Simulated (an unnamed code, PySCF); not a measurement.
Al2(mu-OMe)2(F)4 (C₂H₆Al₂F₄O₂), SMILES C[O][Al]([F])[F].C[O][Al]([F])[F] (of the two monomers; the molecule is their bridged dimer), neutral, multiplicity 1.

The structure is a stationary point at B3LYP-D3(BJ)/def2-SVP. The isomer is the one that the SMILES or the coordinates give; other isomers of the formula were not compared. One conformer was computed; it need not be the lowest.

Vertical ionisation energy (IE) and electron affinity (EA) in eV. Rows of orbital energies are one-electron estimates. Where ΔSCF, EOM or ADC give a negative EA the extra electron is unbound and the value depends on the basis.

| level | IE | EA |
|---|---|---|
| −ε(HOMO), −ε(LUMO), PBE0/def2-SVP (PySCF) | 9.79 | 0.28 |
| −ε(HOMO), −ε(LUMO), PBE/def2-SVP (PySCF) | 8.00 | 1.17 |
| ΔSCF, PBE/def2-SVPD (unnamed code), final states of multiplicity 2 and 2 | 11.05 | -0.12 |

What vertical singlet–triplet gap does ΔSCF give with PBE/def2-SVPD (unnamed code)? (Estimate from the structure and the level; the computed values follow.)

6.85 eV (triplet above singlet where positive).
